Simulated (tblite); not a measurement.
Species: C5H12NPSi.
Numbering: `[PH2:1][SiH2:2]/[N:3]=[CH:4]\[CH:5]1[CH2:6][CH2:7][CH2:8]1` (hydrogens: H9, H10 on P1; H11, H12 on Si2; H13 on C4; H14 on C5; H15, H16 on C6; H17, H18 on C7; H19, H20 on C8)

Computed with GFN2-xTB (tblite), gas phase: L-BFGS steps from a force-field or distance-geometry start until the largest atomic force falls under 0.01 eV/Å.

Step 31: E = -652.4234 eV
```
atom  x, y, z in Å  |  force x, y, z in eV/Å
P1      3.3516    0.6897   -1.0293   -0.096  -0.059   0.146
Si2     2.3437   -1.2753   -0.5154    0.099   0.066  -0.126
N3      0.9205   -1.3113   -1.4693    0.068   0.069  -0.050
C4     -0.2693   -0.9560   -1.2846    0.041  -0.075   0.068
C5     -0.7974   -0.4317   -0.0012   -0.054  -0.010  -0.021
C6     -0.6964    1.1043    0.1356    0.069   0.070   0.016
C7     -2.0676    1.1061    0.8174    0.024   0.001   0.026
C8     -2.3036   -0.2950    0.2394   -0.098  -0.037   0.017
H9      2.2924    1.4863   -0.6049    0.108  -0.073  -0.052
H10     3.9815    0.7989    0.2070   -0.037  -0.010  -0.155
H11     2.2972   -1.3322    0.9566   -0.081  -0.083   0.010
H12     3.1023   -2.4016   -1.0558    0.031   0.063   0.045
H13    -0.9533   -0.9918   -2.1381    0.044   0.016   0.096
H14    -0.2979   -0.9331    0.8309    0.030   0.038  -0.048
H15     0.1549    1.4665    0.6981    0.077   0.142   0.119
H16    -0.7234    1.5920   -0.8356    0.036   0.036  -0.048
H17    -1.9810    1.0981    1.9025   -0.023  -0.021  -0.009
H18    -2.7649    1.8876    0.5262    0.006   0.002  -0.050
H19    -2.7398   -1.0308    0.9037   -0.148  -0.092   0.046
H20    -2.8547   -0.2602   -0.6961   -0.096  -0.042  -0.030
```

Step 32: E = -652.4307 eV
```
atom  x, y, z in Å  |  force x, y, z in eV/Å
P1      3.3482    0.6854   -1.0428   -0.044  -0.035   0.103
Si2     2.3507   -1.2768   -0.5201    0.114   0.010  -0.069
N3      0.9267   -1.2965   -1.4692    0.078   0.038  -0.026
C4     -0.2611   -0.9461   -1.2716    0.008  -0.055   0.013
C5     -0.7926   -0.4335    0.0124   -0.077   0.017   0.038
C6     -0.6951    1.1028    0.1489    0.018   0.107   0.045
C7     -2.0796    1.1080    0.8072   -0.011  -0.017  -0.001
C8     -2.3006   -0.3022    0.2398   -0.155   0.019   0.047
H9      2.2967    1.4873   -0.6120    0.092  -0.080  -0.036
H10     3.9921    0.7943    0.1843   -0.027   0.002  -0.126
H11     2.3111   -1.3470    0.9534   -0.075  -0.069  -0.019
H12     3.0881   -2.4126   -1.0713    0.052   0.081   0.052
H13    -0.9438   -0.9647   -2.1235   -0.026   0.000   0.024
H14    -0.2991   -0.9343    0.8465    0.068   0.011  -0.027
H15     0.1429    1.4656    0.7301    0.091   0.138   0.121
H16    -0.6995    1.5916   -0.8228    0.022   0.027  -0.033
H17    -2.0191    1.1218    1.8950    0.014  -0.070  -0.041
H18    -2.7796    1.8808    0.4962    0.047  -0.008  -0.086
H19    -2.7464   -1.0302    0.9072   -0.101  -0.100   0.051
H20    -2.8449   -0.2832   -0.7005   -0.086  -0.016  -0.028
```

Question: Estimate the geometry and energy of step 33. (The exact step hangs on the optimiser's Hessian estimate; all steps are aligned on step 32, rigid shifts and turns removed.)

Answer: E = -652.4364 eV, largest force 0.151 eV/Å
```
atom  x, y, z in Å  |  force x, y, z in eV/Å
P1      3.3451    0.6820   -1.0509    0.017  -0.015   0.009
Si2     2.3570   -1.2763   -0.5238    0.078  -0.037   0.008
N3      0.9329   -1.2851   -1.4709    0.046   0.021   0.009
C4     -0.2545   -0.9416   -1.2623   -0.020  -0.011  -0.022
C5     -0.7904   -0.4344    0.0215   -0.062   0.035   0.070
C6     -0.6933    1.1036    0.1575   -0.022   0.092   0.055
C7     -2.0865    1.1086    0.8010   -0.037  -0.020  -0.027
C8     -2.3012   -0.3071    0.2408   -0.137   0.043   0.047
H9      2.3025    1.4882   -0.6167    0.041  -0.061  -0.015
H10     3.9969    0.7921    0.1669    0.013   0.010  -0.057
H11     2.3127   -1.3613    0.9509   -0.062  -0.050  -0.052
H12     3.0806   -2.4172   -1.0790    0.084   0.068   0.039
H13    -0.9376   -0.9488   -2.1118   -0.069  -0.017  -0.031
H14    -0.2989   -0.9339    0.8564    0.077  -0.006  -0.003
H15     0.1373    1.4690    0.7503    0.052   0.105   0.093
H16    -0.6839    1.5916   -0.8156    0.010   0.014   0.001
H17    -2.0410    1.1352    1.8894    0.035  -0.100  -0.045
H18    -2.7880    1.8762    0.4785    0.070  -0.010  -0.107
H19    -2.7547   -1.0319    0.9091   -0.045  -0.068   0.033
H20    -2.8400   -0.2983   -0.7040   -0.070   0.007  -0.004
```

The energy changes by -0.0056 eV. The first-order estimate −F·Δx gives -0.0081 eV and the mean of the old and new forces, exact on a quadratic surface, -0.0056 eV. The step makes an angle of 75° with the force vector and moves no atom by more than 0.026 Å.

The cost below is that of the whole relaxation. Hardware: Arm Neoverse V1, one thread, on a shared host. Cost: 1.1 s.
